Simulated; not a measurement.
Values are calculated unless marked as measured or tabulated.
1s eigenvalue (eV) across the periodic table, ions of charge +1 in their NIST ground configurations, period by period with the f blocks last; some elements are not shown. Code: a radial shooting solver on a logarithmic mesh with Libxc functionals. Model: Dirac Kohn-Sham, PBEsol, spin-unpolarised, spherical densities, finite nucleus; open shells fill j = l - 1/2 first; Fermi nuclear charge, rms radius of each element as measured or else 0.836 A^(1/3) + 0.57 fm.

Li -59.844  Be -116.97  B -192.53  C -287.01  N -399.98  O -531.57  F -681.83  Ne -850.84
Mg -1265.8  Al -1516.2  Si -1791.9  P -2090.9  S -2413.4  Cl -2759.6  Ar -3129.4
K -3522.9  Ca -3950.5  Sc -4398.0  Ti -4869.4  V -5360.4  Cr -5880.1  Mn -6429.5  Fe -6998.6  Co -7587.0  Ni -8205.6  Cu -8849.2  Zn -9524.3  Ga -10226  Ge -10958  As -11716  Se -12501  Br -13314  Kr -14155
Rb -15023  Sr -15926  Zr -17812  Nb -18794  Mo -19807  Tc -20852  Ru -21919  Rh -23020  Pd -24149  Ag -25308  Cd -26502  In -27728  Sn -28986  Sb -30276  Te -31597  I -32951  Xe -34338
Cs -35757  Ba -37214  Lu -63128  Hf -65163  Ta -67236  W -69353  Re -71513  Os -73716  Ir -75964  Pt -78253  Au -80590  Hg -82976  Tl -85411  Pb -87894  Bi -90428  Po -93011  At -95648  Rn -98332
Fr -101070  Ra -103870  Lr -153210  Rf -157080  Db -161030  Sg -165070  Bh -169200  Hs -173430
La -38701  Ce -40217  Pr -41761  Nd -43344  Pm -44961  Sm -46612  Eu -48299  Gd -50027  Tb -51780  Dy -53575  Ho -55408  Er -57278  Tm -59186  Yb -61133
Ac -106730  Th -109640  Pa -112600  U -115620  Np -118700  Pu -121840  Am -125040  Cm -128330  Bk -131660  Cf -135070  Es -138550  Fm -142100  Md -145730  No -149430

Cost: 104 timed runs behind this took 0.02 to 2.6 s of wall time each (median 0.14 s), on one thread (processor not recorded).
